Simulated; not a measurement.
Results of a calculation; reference values are marked as such.
Hf2+, 70 electrons, occupied as [Xe] 4f14 5d2.

Level of theory: scalar-relativistic Kohn-Sham, r2SCAN, spin-polarised, spherical densities, finite nucleus; open shells are filled with parallel spins first (spin-orbit coupling, left out, can overturn this in heavy ions); meta-GGA in the generalised Kohn-Sham scheme; Fermi nuclear charge, rms radius 5.347 fm (a radial shooting solver on a logarithmic mesh with Libxc functionals).

Energy parts (Ry):
| part | energy |
|---|---|
| total | -30153.9667 |
| kinetic | 33030.5912 |
| electron-nucleus | -74306.7536 |
| Hartree | 11737.7789 |
| exchange-correlation | -615.5831 |

Orbitals (lengths in bohr, moments of r in powers of bohr; r(max) is where P^2 peaks):
| orbital | occ. | eigenvalue (Ry) | <1/r> | <r^4> | r(max) |
|---|---|---|---|---|---|
| 1s down | 1 | -4804.564 | 83.78 | 6.631e-07 | 0.01190 |
| 1s up | 1 | -4804.563 | 83.78 | 6.631e-07 | 0.01190 |
| 2s up | 1 | -824.4266 | 19.58 | 0.0001008 | 0.06804 |
| 2s down | 1 | -824.4187 | 19.58 | 0.0001008 | 0.06804 |
| 2p up | 3 | -723.8701 | 17.85 | 0.00007829 | 0.05567 |
| 2p down | 3 | -723.8643 | 17.85 | 0.00007828 | 0.05567 |
| 3s down | 1 | -189.3883 | 7.255 | 0.003720 | 0.1919 |
| 3s up | 1 | -189.3867 | 7.255 | 0.003720 | 0.1919 |
| 3p down | 3 | -159.2002 | 6.720 | 0.003982 | 0.1896 |
| 3p up | 3 | -159.1992 | 6.721 | 0.003982 | 0.1896 |
| 3d up | 5 | -123.4088 | 6.348 | 0.003100 | 0.1548 |
| 3d down | 5 | -123.4061 | 6.348 | 0.003100 | 0.1548 |
| 4s up | 1 | -39.42146 | 3.062 | 0.08903 | 0.4375 |
| 4s down | 1 | -39.41903 | 3.061 | 0.08906 | 0.4375 |
| 4p up | 3 | -29.47415 | 2.790 | 0.1185 | 0.4582 |
| 4p down | 3 | -29.47251 | 2.790 | 0.1185 | 0.4582 |
| 4d up | 5 | -16.55251 | 2.473 | 0.1800 | 0.4712 |
| 4d down | 5 | -16.54992 | 2.473 | 0.1797 | 0.4713 |
| 5s up | 1 | -6.17543 | 1.163 | 3.206 | 1.019 |
| 5s down | 1 | -6.11572 | 1.171 | 3.108 | 1.016 |
| 5p up | 3 | -3.83657 | 0.9708 | 6.505 | 1.162 |
| 5p down | 3 | -3.74209 | 0.9831 | 6.169 | 1.155 |
| 4f up | 7 | -2.35112 | 1.914 | 0.9766 | 0.4560 |
| 4f down | 7 | -2.33576 | 1.924 | 0.8941 | 0.4557 |
| 6s up | 0 | -1.28886 | 0.4264 | 144.6 | 2.667 |
| 5d up | 2 | -1.26527 | 0.6174 | 46.68 | 1.627 |
| 6s down | 0 | -1.11083 | 0.4123 | 170.0 | 2.728 |
| 5d down | 0 | -1.09895 | 0.6279 | 48.31 | 1.584 |
| 6p up | 0 | -0.86762 | 0.3359 | 360.3 | 3.349 |

The highest occupied level is 5d up at -17.215 eV. The configuration is held as typed, so some empty levels lie below it. Summed over all electrons, <r^2> = 39.90 bohr^2, which gives a Langevin (diamagnetic) susceptibility term of -31.6 x 10^-6 cm^3/mol. The electron density at the nucleus is 1.281e+06 e/bohr^3 (large components only). The density falls to 0.001 e/bohr^3 at r = 3.68 bohr. For comparison, the ionisation energy in NIST's Atomic Spectra Database is 22.55 eV (theoretical). In exact Kohn-Sham theory the highest level is minus the ionisation energy, but local and semilocal functionals leave it too shallow, through self-interaction and a potential that decays too fast; potentials with the right tail come closer. Spin moment in Bohr magnetons: 2.

Cost: the calculation behind this needed 0.23 s on one thread (processor not recorded).
